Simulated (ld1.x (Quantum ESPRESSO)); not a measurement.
## Plane-wave convergence, TM potential for Ge (Z = 32)

ld1.x (Quantum ESPRESSO) 7.5 input, shortened:

```
&input
   title='Ge', zed=32., rel=1, dft='PBESOL', iswitch=3,
   config='[Ar] 3d10 4s2 4p2'
 /
 &inputp
   pseudotype=2, tm=.true., lloc=0,
   nlcc=.false.
 /
3
4P  2  1   2.00   0.00  1.95  1.95  0.0
3D  3  2  10.00   0.00  0.95  0.95  0.0
4S  1  0   2.00   0.00  1.90  1.90  0.0
 &test
   configts(1)='3d10 4s2 4p2'
 /
```

The pseudo-atom Hamiltonian at the reference potential is diagonalised in spherical Bessel functions j_l(qr) that vanish at 20 bohr, with q² up to the cutoff. All-electron valence levels (Ry): 4p -0.2864, 3d -2.1544, 4s -0.8631.

How do the lowest levels (Ry) of each channel move with the cutoff, and are there ghosts?

| cutoff (Ry) | p #1 | p #2 | d #1 | d #2 | s #1 | s #2 | f #1 | Σ f·Δε (mRy) |
| --- | --- | --- | --- | --- | --- | --- | --- | --- |
| 8 | -0.2783 | 0.0267 | 0.0556 | 0.1351 | -0.8209 | -0.0249 | 0.1088 | 22197.7 |
| 15 | -0.2850 | 0.0262 | 0.0555 | 0.1349 | -0.8572 | -0.0276 | 0.1088 | 22111.4 |
| 25 | -0.2863 | 0.0261 | 0.0555 | 0.1349 | -0.8591 | -0.0278 | 0.1088 | 22105.0 |
| 35 | -0.2863 | 0.0261 | 0.0555 | 0.1347 | -0.8624 | -0.0280 | 0.1088 | 22097.9 |
| 50 | -0.2864 | 0.0261 | 0.0553 | 0.1336 | -0.8629 | -0.0280 | 0.1088 | 22094.6 |
| 70 | -0.2864 | 0.0261 | 0.0544 | 0.1290 | -0.8631 | -0.0280 | 0.1088 | 22085.2 |
| 100 | -0.2864 | 0.0261 | -0.3276 | 0.0590 | -0.8631 | -0.0280 | 0.1088 | 18265.4 |
| 140 | -0.2864 | 0.0261 | -1.6816 | 0.0569 | -0.8631 | -0.0280 | 0.1088 | 4725.4 |
| 180 | -0.2864 | 0.0261 | -2.0723 | 0.0568 | -0.8631 | -0.0280 | 0.1088 | 818.6 |
| 260 | -0.2864 | 0.0261 | -2.1535 | 0.0568 | -0.8631 | -0.0280 | 0.1088 | 6.7 |
| 400 | -0.2864 | 0.0261 | -2.1542 | 0.0568 | -0.8631 | -0.0280 | 0.1088 | 0.0 |

Result: no extra level below or beside the all-electron valence levels (p, d, s, f tested); 10 mRy is reached at 260 Ry and 1 mRy at over 300 Ry.

Its largest configuration-test error is -874 meV.

Time and hardware: the run behind this took 3.9 s of wall time on one thread (processor not recorded).
